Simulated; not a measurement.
Reactions of `O=CCOCF`.

Program: an electronic-structure code. Geometries: PBE0-D4/def2-TZVP. ΔE: electronic, gas phase. CCSD(T)/CBS is the MP2 limit (def2-TZVPP, def2-QZVPP) plus CCSD(T) − MP2 in def2-TZVPP, frozen cores. This one scheme is used for every species. DFT in def2-TZVPP. Elements past krypton have def2 core potentials. For Sn outer-core shells are correlated without core-valence functions, which leaves a few kJ/mol of doubt a bond. Each species was taken in one conformer, which may not be the lowest.

| reaction | B2PLYP (kcal/mol) | PBE0-D4 (kcal/mol) | ωB97M-V (kcal/mol) | CCSD(T)/CBS(def2) (kcal/mol) |
| --- | --- | --- | --- | --- |
| `O=CCOCF` + `C#CF` → `O=CC#CF` + `COCF` | -1.8 | -1.6 | 0.5 | 0.3 |
| `O=CCOCF` + `C#C` → `C#CCOCF` + `C=O` | 2.9 | 2.9 | 3.7 | 3.4 |
| `O=CCOCF` + `O[SiH2]O` → `O[SiH2]OCF` + `O=CCO` | 1.0 | 0.3 | 0.9 | 1.2 |
| `O=CCOCF` + `F[CH2][SnH3]` → `FC[CH](F)[SnH3]` + `O=CCO` | -6.4 | -7.6 | -7.0 | -7.8 |
| `O=CCOCF` + NH₃ → `NCOCF` + `C=O` | 7.6 | 8.5 | 8.4 | 8.6 |
| `O=CCOCF` → `O/C=C(/O)CF` | 4.9 | 2.7 | 4.1 | 3.1 |
| `O=CCOCF` + HCl → `O=CCCl` + `OCF` | -3.0 | -2.9 | -2.4 | -3.0 |
| `O=CCOCF` + `CNC=N` → `CN(C=N)C=O` + `COCF` | -15.1 | -15.1 | -13.9 | -14.1 |

Largest T1 diagnostic: 0.015, for `O=CC#CF`.

Wall times of runs on species here (2 to 12 atoms): PBE0-D4/def2-TZVPP single point (20 runs), 0.2 to 6.5 s each; CCSD(T)/def2-TZVPP single point (20 runs), 0.25 s to 5.4 min each. They ran on 2 to 4 threads of various AMD EPYC, Arm Neoverse and Intel Xeon processors (where recorded). Some hosts were shared with other jobs. The program was a development build.
